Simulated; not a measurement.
Reaction (silylene formation by 1,1-elimination): `O[Si](O)(Cl)C[SiH2]Cl` → `OC[SiH2]Cl` + `O[Si]Cl`

Isolated molecules relaxed with PBE0-D4/def2-TZVP; ΔE leaves out vibrations. CCSD(T)/CBS is the MP2 limit (def2-TZVPP, def2-QZVPP) plus CCSD(T) − MP2 in def2-TZVPP, frozen cores. This one scheme is used for every species. One conformer a species, not always the lowest.

```json
{"species": "`O[Si](O)(Cl)C[SiH2]Cl`", "CCSD(T)/CBS(def2) energy (Eh)": "-1689.97410"}
{"species": "`OC[SiH2]Cl`", "CCSD(T)/CBS(def2) energy (Eh)": "-865.12709"}
{"species": "`O[Si]Cl`", "CCSD(T)/CBS(def2) energy (Eh)": "-824.69782"}
```

Work out ΔE.

ΔE = (-865.12709) + (-824.69782) − (-1689.97410) = 0.14919 Eh = +391.7 kJ/mol.

Largest T1 diagnostic among the species: 0.014.

In def2-TZVPP, CCSD(T) changes the Hartree–Fock value by +9.3 kJ/mol (the triples alone add +0.9 kJ/mol) and MP2 changes it by +34.0 kJ/mol. From PBE to PBE0 (25 % exact exchange), in def2-TZVPP and without D4, ΔE moves by +28.8 kJ/mol. The D4 term adds +28.9 kJ/mol with B3LYP and +16.2 kJ/mol with PBE0; it sums over pairs of atoms, weighted by their polarisabilities, and B3LYP, whose exchange is more repulsive, gets the larger term.

B3LYP here is the variant with VWN-RPA as its local correlation; programs differ in this.

Wall-clock times of runs on species here (4 to 13 atoms): PBE0-D4/def2-TZVPP single point (3 runs), 1.1 to 4.6 s each on 2 threads, plus one NVIDIA H100 GPU for one of the runs; PBE0-D4/def2-TZVP vibrational analysis (2 runs), 26 s to 2.5 min each on 2 threads. They ran on AMD EPYC 7R13 or Arm Neoverse V1 (where recorded). Some hosts and some GPUs were shared with other jobs. The program was a development build.
